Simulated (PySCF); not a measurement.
# CmC: frontier orbitals

PBE at R = 2.055 Å; basis Cm ANO-RCC-VDZP, C ANO-RCC-VDZP; spin-free X2C with a Gaussian nucleus; PySCF 2.14. State: 2S+1 = 11, about 7.2 electrons in the 5f shell (Mulliken). Only the outer orbitals are listed, counted within each symmetry.

| spin | orbital | occ. | ε (eV) | on Cm (%) | main shells (%) |
| --- | --- | --- | --- | --- | --- |
| α | 11π | 1 | -4.75 | 46 | 54 C p, 29 Cm d, 15 Cm f |
| α | 19σ | 1 | -4.71 | 58 | 40 C p, 37 Cm s, 12 Cm f |
| α | 11π | 1 | -4.07 | 47 | 53 C p, 37 Cm d, 8 Cm f |
| α | 20σ | 1 | -3.78 | 87 | 47 Cm s, 35 Cm d, 12 C p |
| α | 6δ | 0 | -1.90 | 100 | 100 Cm d |
| α | 6δ | 0 | -1.90 | 100 | 99 Cm d |
| α | 12π | 0 | -1.19 | 95 | 64 Cm p, 30 Cm d |
| β | 10π | 1 | -3.70 | 44 | 55 C p, 25 Cm f, 18 Cm d |
| β | 10π | 0 | -3.28 | 53 | 47 C p, 35 Cm f, 16 Cm d |
| β | 18σ | 0 | -3.01 | 54 | 42 C p, 36 Cm f, 10 Cm p |
| β | 19σ | 0 | -2.63 | 101 | 74 Cm s, 19 Cm f |

Task: Which are the highest filled and the lowest empty level, where do they sit, and how wide is the gap?

Result: Highest filled β 10π at -3.70 eV (in %: 55 C p, 25 Cm f, 18 Cm d); lowest empty β 10π at -3.28 eV (in %: 47 C p, 35 Cm f, 16 Cm d); the gap at PBE is 0.42 eV. Both belong to one degenerate shell, split only by its one-sided filling, so this is no excitation gap.

```json
{
  "bond order (Mayer)": "2.31",
  "⟨S²⟩": "30.008",
  "charge on Cm (Mulliken, basis-dependent)": "0.34",
  "charge on Cm (Löwdin, basis-dependent)": "0.21",
  "dipole moment (positive dipole means Cm(−)C(+))": "-4.27 D",
  "polarisability along the bond": "87.2 bohr³",
  "polarisability across the bond": "91.0 bohr³"
}
```

Shares are Mulliken populations and can fall outside 0 to 100 %.

Spin–orbit coupling is left out, which matters for elements this heavy, above all for dissociation energies. The state is the lowest single determinant that the PBE0 search found; with open d or f shells the true ground state can be another one.
